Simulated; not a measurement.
Results of a calculation; reference values are marked as such.
All-electron atom: neutral berkelium in [Rn] 5f9 7s2. Code: a radial shooting solver on a logarithmic mesh with Libxc functionals. Model: non-relativistic Kohn-Sham, PBEsol, spin-unpolarised, spherical densities, point nucleus; relativity is left out, which matters for an element this heavy.

Unscreened Slater integrals over Kohn-Sham orbitals (cm^-1). Empty in this configuration: 6d.

integral    value
F0(7s,7s)   42134
F0(7s,5f)   54365
G3(7s,5f)  1736.1
F0(7s,6p)   52731
G1(7s,6p)  3087.6
F0(7s,6s)   53256
G0(7s,6s)  1733.4
F0(7s,6d)   48250
G2(7s,6d)   15165
F0(5f,5f)  178680
F2(5f,5f)   88411
F4(5f,5f)   57654
F6(5f,5f)   42313
F0(5f,6p)  128490
F2(5f,6p)   51925
G2(5f,6p)   29773
G4(5f,6p)   22441
F0(5f,6s)  140840
G3(5f,6s)   32814
F0(5f,6d)   83303
F2(5f,6d)   22076
F4(5f,6d)   10826
G1(5f,6d)   10752
G3(5f,6d)  8149.4
G5(5f,6d)  6154.2
F0(6p,6p)  110100
F2(6p,6p)   60092
F0(6p,6s)  116600
G1(6p,6s)   79904
F0(6p,6d)   78072
F2(6p,6d)   34670
G1(6p,6d)   38279
G3(6p,6d)   23523
F0(6s,6s)  124710
F0(6s,6d)   80155
G2(6s,6d)   24149
F0(6d,6d)   63410
F2(6d,6d)   31405
F4(6d,6d)   20189

Derived for the open shells (J is the average intra-shell exchange parameter used in DFT+U). 5f: F4/F2 = 0.652, F6/F2 = 0.479, J = (286 F2 + 195 F4 + 250 F6)/6435 = 7320 cm^-1.

Time and hardware: the run behind this took 0.14 s of wall time on one thread of Arm Neoverse V2. The host was shared, so the time is rough.
